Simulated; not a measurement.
Results of a calculation; reference values are marked as such.
Species: Pr. Configuration: [Xe] 4f3 6s2.

Code: a radial shooting solver on a logarithmic mesh with Libxc functionals. Model: Dirac Kohn-Sham, BLYP, spin-unpolarised, spherical densities, finite nucleus; open shells are shared between the two j in proportion to 2j + 1; Fermi nuclear charge, rms radius 4.8919 fm.

Energy parts (eV):
total: -251512.16
kinetic: 270512.05
electron-nucleus: -613681.02
Hartree: 97573.11
exchange-correlation: -5916.30

Orbitals (lengths in bohr, moments of r in powers of bohr; r(max) is where P^2 peaks; r(90%) holds 90 % of the orbital's charge):
orbital,occ.,eigenvalue (eV),<r^4>,r(90%),r(max)
1s1/2,2,-41779.73,1.645e-06,0.0435,0.01541
2s1/2,2,-6718.441,0.0002690,0.159,0.08741
2p1/2,2,-6350.397,0.0001687,0.142,0.06650
2p3/2,4,-5867.968,0.0002121,0.150,0.07185
3s1/2,2,-1449.040,0.01087,0.400,0.2493
3p1/2,2,-1292.394,0.01007,0.393,0.2361
3p3/2,4,-1196.837,0.01197,0.410,0.2476
3d3/2,4,-923.2384,0.009069,0.384,0.1986
3d5/2,6,-902.6390,0.009570,0.389,0.2018
4s1/2,2,-287.6878,0.2788,0.895,0.5792
4p1/2,2,-229.0738,0.3262,0.932,0.5876
4p3/2,4,-208.4730,0.3868,0.973,0.6123
4d3/2,4,-112.2159,0.5987,1.09,0.6310
4d5/2,6,-108.6029,0.6329,1.10,0.6391
5s1/2,2,-38.7320,9.744,2.17,1.352
5p1/2,2,-23.1599,17.21,2.51,1.484
5p3/2,4,-20.3659,21.40,2.65,1.556
6s1/2,2,-3.3184,830.0,6.63,3.793
4f5/2,1.28571,-1.2226,22.59,2.15,0.6892
4f7/2,1.71429,-0.8833,29.20,2.22,0.6946

The highest occupied level is 4f7/2 at -0.883 eV. The electron density at the nucleus is 4.171e+05 e/bohr^3.

The calculation behind this took 0.23 s of wall time on one thread (processor not recorded).
